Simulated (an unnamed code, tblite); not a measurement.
Cost and result up the ladder for OsCO tetrapyrazinoporphyrazine (C25H8N16OOs) (51 atoms). Total charge 0; singlet. Geometry: r2SCAN-D4/def2-SVP.

Cartesian coordinates in Å:
```
C 3.483 5.440 0.341
C 3.432 5.202 1.733
N 2.803 4.155 2.273
C 2.235 3.354 1.374
C 2.284 3.593 -0.019
N 2.905 4.641 -0.559
C 1.557 2.504 -0.670
N 1.374 2.385 -1.971
C 0.689 1.432 -2.573
N 0.054 0.353 -1.987
C -0.583 -0.423 -2.937
N -1.299 -1.513 -2.737
C -1.569 -2.057 -1.566
N -1.143 -1.633 -0.321
C -1.649 -2.442 0.678
N -1.467 -2.323 1.979
C -0.780 -1.371 2.581
N -0.087 -0.331 1.989
C 0.492 0.483 2.945
N 1.205 1.575 2.744
C 1.478 2.119 1.573
N 1.110 1.655 0.324
C 0.164 -0.080 4.254
N 0.505 0.344 5.469
C 0.038 -0.426 6.455
C -0.752 -1.576 6.229
N -1.101 -1.996 5.011
C -0.626 -1.232 4.029
C -2.453 -3.480 0.033
N -3.127 -4.492 0.576
C -3.746 -5.263 -0.321
C -3.696 -5.024 -1.713
N -3.027 -4.004 -2.255
C -2.403 -3.241 -1.360
C -0.329 0.189 -4.241
N -0.725 -0.199 -5.452
C -0.296 0.598 -6.434
C 0.494 1.748 -6.208
N 0.882 2.140 -4.992
C 0.460 1.341 -4.015
H 4.016 6.319 -0.042
H 3.927 5.896 2.423
H 0.291 -0.131 7.480
H -1.106 -2.169 7.082
H -4.314 -6.119 0.065
H -4.226 -5.694 -2.400
H -0.583 0.327 -7.457
H 0.815 2.363 -7.057
Os 0.144 -0.097 -0.011
C 1.643 -1.098 -0.132
O 2.607 -1.742 -0.210
```

The unnamed code on 2 threads of AMD EPYC 7R13 on a shared host and a share (18 GiB) of an NVIDIA H100 80GB HBM3; xTB runs through tblite. Times are rough, summed over both states, and most runs start from the orbitals of an earlier one. PBE0-D4/def2-SVP serves as the yardstick here, not as an exact answer. The other state is a triplet at its own geometry.

In the def2 sets Os takes a core potential; there is no spin–orbit coupling. The xTB rows come from tblite. B3LYP takes the VWN-RPA correlation. Single mean-field runs in def2-SVP are fitted with def2-universal-jkfit.

Run but left out: PBE-QIDH/def2-SVP (triplet: ⟨S²⟩ 2.21, where a pure state has 2.00).

xTB has no spin-polarisation term.

```csv
level,functions,triplet − singlet (eV),difference from PBE0-D4/def2-SVP (eV)
r2SCAN-D4/def2-SVP,660,1.38,-0.11
GFN1-xTB,193,1.31,-0.18
PBE-D4/def2-SVP (with forces),660,1.34,-0.15
PBE0-D4/def2-SVP,660,1.49,0.00
GFN2-xTB,185,0.79,-0.70
B3LYP-D4/def2-SVP,660,1.50,0.00
LDA (SPW92)/def2-SVP (with forces),660,1.40,-0.10
```

**Question.** Estimate how long each takes.

**Answer.** PBE0-D4/def2-SVP 12 s; PBE-D4/def2-SVP (with forces) 15 s; LDA (SPW92)/def2-SVP (with forces) 17 s; r2SCAN-D4/def2-SVP 18 s; B3LYP-D4/def2-SVP 20 s. On shared hardware such times vary by a factor of up to 3.
